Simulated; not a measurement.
Consider the redistribution: `C[Se]BCl` + `C=C[SiH2]Cl` → `C=CBCl` + `C[Se][SiH2]Cl`.

Computed with an electronic-structure code on PBE0-D4/def2-TZVP structures; ΔE is electronic, products minus reactants. CBS: MP2 limit from def2 TZ/QZ plus the TZ coupled-cluster correction, frozen cores. Functionals use def2-TZVPP. B3LYP here is the variant with VWN-RPA as its local correlation; programs differ in this. For Se outer-core shells are correlated without core-valence functions, which leaves a few kJ/mol of doubt a bond. Scalar relativity is left out up to krypton. One conformer a species, not always the lowest.

`C[Se]BCl`:

Cartesian coordinates in Å:
```
C -1.105 -0.525 0.624
Se 0.378 0.697 0.964
B 1.270 0.605 -0.715
Cl 2.721 1.541 -0.974
H -2.039 0.019 0.743
H -1.021 -0.911 -0.390
H -1.055 -1.342 1.341
H 0.852 -0.083 -1.593
```

`C=C[SiH2]Cl`:

```xyz
9

C     0.012    1.530    0.336
C     0.603    0.426   -0.113
Si   -0.238   -1.218   -0.054
Cl   -0.470   -1.971   -1.959
H    -0.996    1.514    0.741
H     0.504    2.499    0.319
H     1.612    0.497   -0.515
H     0.557   -2.219    0.697
H    -1.583   -1.058    0.549
```

`C=CBCl`:

Z-matrix (Å, degrees):
```
C
C 1 1.337
H 1 1.086 2 120.8
H 1 1.086 2 122.7 3 180.0
B 2 1.531 1 119.9 3 0.0
H 2 1.088 1 118.9 3 180.0
Cl 5 1.750 2 121.0 1 180.0
H 5 1.194 2 121.9 1 -0.0
```

`C[Se][SiH2]Cl`:

```xyz
9

C     0.844   -1.310   -0.380
Se    1.115    0.095    0.958
Si   -0.667    1.342    0.384
Cl   -2.450    0.360    0.705
H     1.658   -2.020   -0.244
H     0.887   -0.889   -1.382
H    -0.109   -1.805   -0.208
H    -0.634    2.557    1.228
H    -0.644    1.670   -1.060
```

| level | ΔE (kcal/mol) | difference from CCSD(T)/CBS |
| --- | --- | --- |
| LDA (SPW92) | -1.2 | 0.7 |
| BLYP-D4 | -2.4 | -0.5 |
| PBE0-D4 | -2.5 | -0.6 |
| PBE-QIDH | -2.1 | -0.2 |
| PBE | -1.7 | 0.2 |
| revPBE | -1.7 | 0.2 |
| r2SCAN | -2.1 | -0.2 |
| B3LYP | -2.5 | -0.6 |
| LC-ωPBE | -1.8 | 0.1 |
| HF/def2-SVP | -4.3 | -2.4 |
| HF/def2-TZVPP | -4.5 | -2.6 |
| CCSD/def2-TZVPP | -1.5 | 0.4 |
| CCSD(T)/def2-TZVPP | -1.1 | 0.8 |
| HF/def2-QZVPP | -4.6 | -2.7 |
| SCS-MP2/def2-QZVPP | -1.9 | 0.0 |
| HF/CBS(def2) | -4.6 | -2.7 |
| CCSD(T)/CBS | -1.9 | 0 |

Largest T1 diagnostic among the species: 0.012.

Leaving LDA and LC-ωPBE aside and taking each functional with its dispersion term where it has one, the values, not all of them listed here, spread over 1.8 kcal/mol, from BHLYP-D4 to PBE-D4. From BLYP to BHLYP (50 % exact exchange), in def2-TZVPP and without D4, ΔE moves by −1.2 kcal/mol.

CCSD(T)/CBS has its own doubt, a few kJ/mol and more with outer-core shells, so smaller differences from it don't rank the levels.

Wall-clock times of runs on species here (8 to 9 atoms): BLYP-D4/def2-TZVPP single point (4 runs), 1.4 to 2.9 s each on 2 to 4 threads; LC-wPBE/def2-TZVPP single point, 2 s on 4 threads; BHLYP-D4/def2-TZVPP single point (4 runs), 2.4 to 4.3 s each on 2 to 4 threads; CCSD(T)/def2-SVP single point (4 runs), 2.1 to 3.6 s each on 2 to 4 threads; PBE0-D4/def2-TZVP relaxation (4 runs), 14 to 76 s each on 2 to 4 threads; PBE0-D4/def2-TZVP vibrational analysis (4 runs), 76 s to 2.8 min each on 2 to 4 threads. The processor was Arm Neoverse V1 (where recorded). Some hosts were shared, and the program was a development build.
